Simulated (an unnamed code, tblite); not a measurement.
Forces on the cluster V2C2 at its PBE0-D4/def2-SVP geometry. Total charge 0; singlet.

The xTB rows come from tblite. At PBE-D4/def2-TZVP the restricted singlet is unstable: a solution with broken spin symmetry lies lower. At PBE-D4/def2-TZVP an occupied level lies above an empty one. The order of the spin states hangs on the level: the triplet lies 3.13 eV below the singlet at PBE0-D4/def2-TZVP, but 0.42 eV above it at GFN2-xTB. The structure comes from a short search, and lower isomers may exist.

GFN1-xTB (tblite), largest force 5.63 eV/Å:

```xyz
4
positions Å, forces eV/Å
V     0.922    0.340   -1.382    1.196    0.441   -1.793
V    -0.922   -0.340    1.382   -1.196   -0.441    1.793
C    -0.530    0.417   -0.251    4.145   -3.263    1.963
C     0.530   -0.417    0.251   -4.145    3.262   -1.963
```

GFN2-xTB (tblite), largest force 2.14 eV/Å:

```
V 0.462 0.170 -0.693
V -0.462 -0.170 0.692
C 1.574 -1.239 0.746
C -1.574 1.239 -0.746
```

PBE-D4/def2-TZVP (unnamed code), largest force 1.24 eV/Å:

```
V -0.156 -0.058 0.234
V 0.156 0.058 -0.234
C -0.916 0.720 -0.433
C 0.915 -0.721 0.433
```

Wall time with 4 atoms in the input: PBE-D4/def2-TZVP single point in the unnamed code, 4.6 s on 4 threads, on Arm Neoverse V1. The hosts were shared with other jobs. The unnamed code was a development build.
